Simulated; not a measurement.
Question: All-electron atom: Cf0.25+ in [Rn] 5f(up 5, down 5) 7s(up 1, down 0.75) (fractional occupations, a model configuration). All-electron calculation, scalar-relativistic Kohn-Sham, r2SCAN, spin-polarised, spherical densities, finite nucleus; meta-GGA in the generalised Kohn-Sham scheme; Fermi nuclear charge, rms radius 5.84 fm (estimated from 0.836 A^(1/3) + 0.57 fm). Program: a radial shooting solver on a logarithmic mesh with Libxc functionals. Some entries of the table are withheld. Estimate them.

orbital,occ.,eigenvalue (hartree),<r> (bohr),<r^2> (bohr^2)
1s up,1,-4984.459,0.01240,0.0002180
1s down,1,-4984.458,0.01240,0.0002180
2s up,1,-956.7654,0.05198,0.003226
2s down,1,-956.7654,0.05198,0.003226
2p up,3,-776.0593,0.04935,0.002992
2p down,3,-776.0592,0.04935,0.002992
3s up,1,-247.0183,0.1342,0.02067
3s down,1,-247.0183,0.1342,0.02067
3p up,3,-197.4378,0.1400,0.02277
3p down,3,-197.4378,0.1400,0.02277
3d up,5,-158.3911,0.1279,0.01910
3d down,5,-158.3911,0.1279,0.01910
4s up,1,-65.55587,0.2888,0.09407
4s down,1,-65.55580,0.2888,0.09407
4p up,3,-49.35524,0.3136,0.1116
4p down,3,-49.35515,0.3136,0.1116
4d up,5,-34.40796,0.3245,0.1210
4d down,5,-34.40787,0.3245,0.1210
4f up,7,-19.12412,0.3157,0.1159
4f down,7,-19.12405,0.3157,0.1159
5s up,1,-14.99947,0.5914,0.3907
5s down,1,-14.99943,0.5914,0.3907
5p up,3,-9.86991,0.6681,0.5007
5p down,3,-9.86989,0.6681,0.5007
5d up,5,-4.79945,0.7738,0.6801
5d down,5,-4.79934,0.7738,0.6800
6s down,1,-2.16931,1.309,1.916
6s up,1,-2.16931,1.309,1.916
6p up,3,-0.97805,1.656,(1)
6p down,3,-0.97764,1.654,(2)
5f up,5,(3),1.197,1.811
5f down,5,(4),1.195,1.802
7s up,1,-0.19923,3.880,17.00
7s down,0.75,-0.18853,3.924,17.45

Answer: 
(1) 6p up <r^2> (bohr^2): 3.103
(2) 6p down <r^2> (bohr^2): 3.091
(3) 5f up eigenvalue (hartree): -0.20800
(4) 5f down eigenvalue (hartree): -0.20754

Time and hardware: the run behind this took 0.6 s on one thread (processor not recorded).
